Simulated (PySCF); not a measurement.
Compound: C6H11NSi2.
Atom-mapped SMILES: `[NH2:1][SiH2:2][SiH2:3][c:4]1[cH:5][cH:6][cH:7][cH:8][cH:9]1` (hydrogens: H10, H11 on N1; H12, H13 on Si2; H14, H15 on Si3; H16 on C5; H17 on C6; H18 on C7; H19 on C8; H20 on C9)

Structure used (PBE0-D3(BJ)/def2-SVP), in Å, numbered top down from 1:
```xyz
20
C6H11NSi2 angstrom
N     -2.4106    1.2450    0.1554
Si    -2.8191   -0.4418    0.0338
Si    -0.9947   -1.3945   -1.0937
C      0.5344   -0.5346   -0.4059
C      0.8855    0.7487   -0.8569
C      1.9680    1.4297   -0.3020
C      2.7181    0.8409    0.7156
C      2.3805   -0.4311    1.1758
C      1.2972   -1.1110    0.6213
H     -3.1053    1.8995    0.5000
H     -1.4918    1.4792    0.5198
H     -3.0350   -1.1716    1.3340
H     -4.1014   -0.5523   -0.7295
H     -0.8885   -2.8701   -0.8672
H     -1.1015   -1.1323   -2.5635
H      0.3038    1.2250   -1.6518
H      2.2299    2.4253   -0.6690
H      3.5683    1.3736    1.1489
H      2.9665   -0.8983    1.9713
H      1.0461   -2.1090    0.9925
```

Computed with PySCF at PBE0/pcSseg-1, non-relativistic, on one gas-phase PBE0-D3(BJ)/def2-SVP geometry that isn't relaxed in the solvent. The solvent is an IEF-PCM continuum (Bondi radii, 1.10 Å for H, scaled by 1.2). Specific hydrogen bonds and non-electrostatic terms are outside this model.

| run | E − E(gas) (kcal/mol) | HOMO (eV) | HOMO–LUMO gap (eV) | dipole (D) |
| --- | --- | --- | --- | --- |
| gas | 0.00 | -7.00 | 6.23 | 1.80 |
| P | -4.49 | -7.00 | 6.25 | 2.25 |
| Q | -4.72 | -7.00 | 6.25 | 2.27 |

Q: The runs were made in acetone and dimethylsulfoxide. Which run belongs to which solvent?

A: P = acetone, Q = dimethylsulfoxide. The dielectric constants are 20.49 (acetone), 46.83 (dimethylsulfoxide), and the energy falls further as ε rises. In this model the ground state sees the solvent through ε alone.

Q: How constant is the ratio of the lowering to (ε − 1)/(2ε + 1)?

A: 
```csv
solvent,(ε − 1)/(2ε + 1),E − E(gas) (kcal/mol),ratio (kcal/mol),polarisation term (kcal/mol)
acetone,0.464,-4.49,-9.7,-4.90
dimethylsulfoxide,0.484,-4.72,-9.7,-5.17
```

The ratio changes by +0.8 % in size from acetone to dimethylsulfoxide. The polarisation term is half the interaction of the solute with the induced surface charges.

On one thread of an Arm Neoverse V1, on a shared host, this took 46 s of wall time and 1.2 GiB of memory at its peak. This is the whole shielding run at PBE0/pcSseg-1 in dimethylsulfoxide, SCF included.
